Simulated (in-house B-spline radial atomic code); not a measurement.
Configurations of Bk, with energies counted from [Rn] 5f9 7s2. Computed with a radial B-spline atomic code at the basis-set limit: Dirac-Hartree-Fock, average of configuration, Fermi nucleus of rms radius 5.81532 fm. Energies include first-order Breit, QED and recoil terms.

Occupations are held fixed; configurations that lie above the ionisation limit could autoionise.

| configuration | E - E(ref) (eV) | highest orbital | its <r> (bohr) |
| --- | --- | --- | --- |
| [Rn] 5f9 7s1 10p1 | 4.6332 | 10p3/2 | 41.21 |
| [Rn] 5f9 7s1 9d1 | 4.6648 | 9d5/2 | 41.38 |
| [Rn] 5f9 7s1 11p1 | 4.7792 | 11p3/2 | 58.63 |
| [Rn] 5f8 7s2 10p1 | 5.605 | 10p3/2 | 39.7 |
| [Rn] 5f8 6g1 7s2 | 5.7407 | 6g9/2 | 43.99 |
| [Rn] 5f8 7s2 11d1 | 5.8618 | 11d5/2 | 76.9 |
| [Xe] 4f14 5d9 5f9 6s2 6p6 7s2 11s1 | 131.79 | 11s1/2 | 47.19 |

(1) Order these further configurations by energy, lowest first.
A. [Rn] 5f8 7s2 10d1
B. [Xe] 4f14 5d10 5f9 6s2 6p5 7s2 11d1
C. [Rn] 5f9 6d1 7s1
D. [Xe] 4f14 5d9 5f9 6s2 6p6 7s2 8p1
E. [Rn] 5f9 7s1 10d1

(2) How far above the reference does [Xe] 4f14 5d9 5f9 5g1 6s2 6p6 7s2 lie?

(3) How far above the reference does [Xe] 4f14 5d10 5f9 6s2 6p5 7s2 8d1 lie?

Results:

(1) C (2.546 eV), E (4.7977 eV), A (5.7732 eV), B (28.852 eV), D (130.81 eV).

(2) 131.68 eV; its least bound orbital is 5g9/2 with <r> = 27.5 bohr.

(3) 28.364 eV; its least bound orbital is 8d5/2 with <r> = 24.87 bohr.

Run times: 15 timed runs behind this took 2.4 to 12 s of wall time each (median 9.8 s), on one thread (processor not recorded).
